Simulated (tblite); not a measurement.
Species: C₄H₈FNSi₂.
Cartesian coordinates in Å at the GFN2-xTB level; atoms count from 1:
```xyz
16
C4H8FNSi2 angstrom
N      3.3596    0.5469    1.0632
C      2.3715    0.4615    0.4905
C      1.0950    0.3743   -0.1544
F      1.2113    0.8260   -1.4768
C      0.5851   -1.0692   -0.1747
C     -0.8253   -1.1525   -0.7615
Si    -1.9677    0.1243    0.0998
Si    -0.2311    1.5373    0.7055
H      0.5952   -1.4398    0.8541
H      1.2739   -1.6865   -0.7602
H     -1.1898   -2.1755   -0.6725
H     -0.7705   -0.9323   -1.8292
H     -2.6682   -0.5074    1.2259
H     -2.9724    0.6328   -0.8374
H     -0.0295    2.8519    0.0985
H      0.1553    1.6172    2.1176
```

Computed with GFN2-xTB (tblite): harmonic, unscaled wavenumbers at the GFN2-xTB geometry, gas phase. Against measured fundamentals such values can be off by several per cent, at times by over 20. Modes of hydrogen on silicon can be 10 to 20 % off. One conformer, not necessarily the lowest.

Harmonic wavenumbers (cm⁻¹): 53.8, 119.7, 144.6, 185.0, 216.8, 293.0, 325.7, 344.4, 421.9, 441.1, 464.4, 468.6, 523.9, 541.8, 566.1, 600.7, 601.8, 659.0, 686.2, 764.2, 771.6, 797.1, 872.9, 985.7, 991.4, 1060.4, 1106.0, 1160.9, 1184.6, 1284.4, 1319.6, 1473.8, 1482.5, 2204.4, 2231.8, 2245.6, 2276.9, 2380.1, 2949.4, 2969.0, 2980.4, 2998.4.

A = 2429, B = 1064, C = 929.5 MHz; mass 145.018 u (most abundant isotopes); point group C1, symmetry number 1.

Q: Zero-point energy?

A: Half the sum of the wavenumbers: 23075 cm⁻¹ = 276.04 kJ/mol.

Q: What is S at 298.15 K and 1 bar for an ideal gas of classical rigid rotors and harmonic oscillators?

A: Translation 170.93, rotation 122.52, vibration 110.91: S = 404.3 J/(mol K).

Q: And Cp and H(298.15 K) − H(0)?

A: Cp = 167.25 J/(mol K), of which vibrations give 134.00 (their classical limit is 42 R = 349.2); H(298.15 K) − H(0) = 28.84 kJ/mol without the zero-point energy, 18.93 from vibrations.

Q: Blend soft modes into free rotors: weight 1/[1 + (100 cm⁻¹/ν̃)⁴] for the oscillator and the rest for a rotor with moment μB/(μ + B), μ = h/(8π²ν), B = 10⁻⁴⁴ kg m². What vibrational entropy results?

A: 105.57 J/(mol K) in place of 110.91, which changes −T·S at 298.15 K by +1.59 kJ/mol.

Q: What must be added to the electronic energy to get the Gibbs energy at 298.15 K and 1 bar?

A: ZPE + [H(298.15 K) − H(0)] − T·S = 276.04 + 28.84 − 120.56 = 184.32 kJ/mol.

Hindered rotation and anharmonicity are outside this model. Other conformers, if any are populated, would add a mixing term that is left out. The structure is chiral; the term R ln 2 for an equal mix with its mirror image is left out.

Hardware: an Intel Xeon at 2.50 GHz with one thread, shared host with 64 logical CPUs at a one-minute load of 63. Cost: 2.1 s wall. This covers the Hessian and the dipole derivatives.
